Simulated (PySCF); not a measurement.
# From HF to CCSD(T): MRb along the halogens

HF and CCSD(T) in PySCF with def2-SVP on every atom (core potentials on Rb, I, At), for the lowest determinant that a PBE0 search found; no spin–orbit coupling.

| molecule | state (unpaired electrons) | HF Re (Å) | HF ωe (cm⁻¹) | HF De (eV) | CCSD(T) Re (Å) | CCSD(T) ωe (cm⁻¹) | CCSD(T) De (eV) |
| --- | --- | --- | --- | --- | --- | --- | --- |
| RbF | singlet (closed shell) | 2.328 | 394 | 2.64 | 2.322 | 399 | 3.95 |
| RbCl | singlet (closed shell) | 2.871 | 238 | 3.10 | ? | ? | ? |
| RbBr | singlet (closed shell) | 3.059 | 166 | 2.97 | 3.013 | 175 | 3.47 |
| RbI | singlet (closed shell) | 3.314 | 131 | 2.64 | 3.260 | 137 | 3.04 |
| RbAt | singlet (closed shell) | 3.399 | 115 | 2.39 | 3.351 | 120 | 2.87 |

Q: Estimate the CCSD(T) values of RbCl by adding the mean shift from HF to CCSD(T) of the other rows, and compare with the calculation.

A: The mean shifts are -3.9 pm, +6 cm⁻¹ and +0.67 eV, which give 2.833 Å, 244 cm⁻¹ and 3.77 eV. CCSD(T)/def2-SVP gives Re = 2.832 Å, ωe = 248 cm⁻¹, De = 3.59 eV.

Q: What are the mean differences of HF from CCSD(T) over the whole series?

A: Re +3.9 pm, ωe -7 cm⁻¹, De -0.64 eV.

In a basis of this size CCSD(T) is itself not converged; it tends to give bonds that are too long and too weak.

Correlated steps freeze the inner cores (1 to 9 orbitals); shallow outer-core shells are correlated. Correlated levels converge slowly with the basis: in double zeta they bind strong bonds too weakly, by up to about 1 eV, and carry superposition errors of some tenths. Spin–orbit coupling is left out, which matters for elements this heavy, above all for dissociation energies. Where the molecule has an RHF reference, its open-shell atoms are computed with UHF.
